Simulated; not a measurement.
Species: HBOI, charge 0, doublet. HBOI (SMILES O[B]I, doublet).
B3LYP-D3(BJ)/def2-TZVP minimum from the program:
```
B
O 1 1.3215
H 2 0.9691 1 118.16
I 1 2.1674 2 126.47 3 0.00
```
Charge 0, spin multiplicity 2.

Total energies in hartree. Open shells are spin-unrestricted; no spin-orbit coupling. Cores are frozen in correlated methods (noble-gas shells, and filled d and f shells in the p block). Past Kr the def2 sets carry scalar-relativistic core potentials. Where a partner has so few electrons that a lower coupled-cluster level is exact, that level stands in. Spin-orbit terms, left out, reach several kcal/mol for Br and I, and more for heavier atoms.

```tsv
species	HF/def2-TZVPP	CCSD(T)/def2-TZVPP	HF/def2-QZVPP	CCSD(T)/def2-QZVPP	CCSD(T)/def2-SVP	CCSDT(Q)/def2-SVP
1: HBOI (SMILES [B](I)O, doublet)	-396.85488	-397.34267	-396.86077	-397.39197	-397.09665	-397.09840
2: B (doublet)	-24.53233	-24.59791	-24.53309	-24.60074	-24.55830	-24.55864
3: I (doublet)	-296.65857	-296.79430	-296.65973	-296.81374	-296.74085	-296.74112
4: O (triplet)	-74.81563	-74.97674	-74.81863	-74.99407	-74.83747	-74.83766
5: H (doublet)	-0.49981	-0.49981	-0.49998	-0.49998	-0.49928	-0.49928
```

Q: Work out the atomisation energy (electronic, to ground-state atoms) in kcal/mol: take Hartree-Fock from def2-QZVPP, extrapolate the CCSD(T) correlation energy as X^-3 (X = 3, 4), and add CCSDT(Q) - CCSD(T) in def2-SVP. 1 hartree = 627.51 kcal/mol.

A: 
Species 1: correlation (64·(-0.53120) - 27·(-0.48779))/37 = -0.56288; step -0.00175; E1 = -396.86077 + (-0.56288) + (-0.00175) = -397.42540
Species 2: correlation (64·(-0.06765) - 27·(-0.06558))/37 = -0.06916; step -0.00034; E2 = -24.53309 + (-0.06916) + (-0.00034) = -24.60259
Species 3: correlation (64·(-0.15401) - 27·(-0.13573))/37 = -0.16735; step -0.00027; E3 = -296.65973 + (-0.16735) + (-0.00027) = -296.82735
Species 4: correlation (64·(-0.17544) - 27·(-0.16111))/37 = -0.18590; step -0.00019; E4 = -74.81863 + (-0.18590) + (-0.00019) = -75.00472
Species 5: correlation (64·(0.00000) - 27·(0.00000))/37 = 0.00000; step +0.00000; E5 = -0.49998 + (0.00000) + (+0.00000) = -0.49998
-1·E1 +1·E2 +1·E3 +1·E4 +1·E5 = 0.49076 hartree = 308.0 kcal/mol.
